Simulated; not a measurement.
Reactions of `N[SiH2]BF`.

Program: an electronic-structure code. Geometries: PBE0-D4/def2-TZVP. ΔE: electronic, gas phase. CBS: MP2 limit from def2 TZ/QZ plus the TZ coupled-cluster correction, frozen cores. This one scheme is used for every species. For Br, Ga, Ge outer-core shells are correlated without core-valence functions, which leaves a few kJ/mol of doubt a bond. Scalar relativity is left out up to krypton. Each species was taken in one conformer, which may not be the lowest.

(1) Order these by ΔE at CCSD(T)/CBS, lowest first. (Estimate.)
A. `N[SiH2]BF` + `OBOCO` → `OBOBF` + `N[SiH2]CO`
B. `N[SiH2]BF` + `C=C(F)C=C(F)F` → `B[SiH2]N` + `F/C=C(/F)C=C(F)F`
C. `N[SiH2]BF` + `[SiH3][SiH2][S][GeH3]` → `FB[SiH2][SiH3]` + `N[SiH2][S][GeH3]`
D. `N[SiH2]BF` + `N[SiH](S)Cl` → `N[SiH2]S[SiH](N)Cl` + `BF`
E. `N[SiH2]BF` + `N[Si](F)(F)F` → `N[SiH2]B(F)F` + `N[SiH](F)F`
F. `N[SiH2]BF` + `[NH2][GaH][Br]` → `FB[SiH3]` + `[NH2][Ga]([NH2])[Br]`
G. `N[SiH2]BF` + `N[SiH](O)F` → `N[SiH2]O[SiH](N)F` + `BF`
H. `N[SiH2]BF` + `B[SiH2]O` → `B[SiH2]OBF` + `N[SiH3]`

Largest T1 diagnostic: 0.015, for `FB[SiH2][SiH3]`.

Answers

(1) A (-201.8 kJ/mol), H (-186.9 kJ/mol), G (-161.8 kJ/mol), D (-112.1 kJ/mol), C (-22.8 kJ/mol), E (-8.9 kJ/mol), F (+4.3 kJ/mol), B (+239.5 kJ/mol).

Wall-clock times of runs on species here: PBE0-D4/def2-TZVP vibrational analysis (20 runs), 2.1 s to 6.4 min each. They ran on 2 to 8 threads of various AMD EPYC and Arm Neoverse processors (where recorded). Some shared hosts; development build.
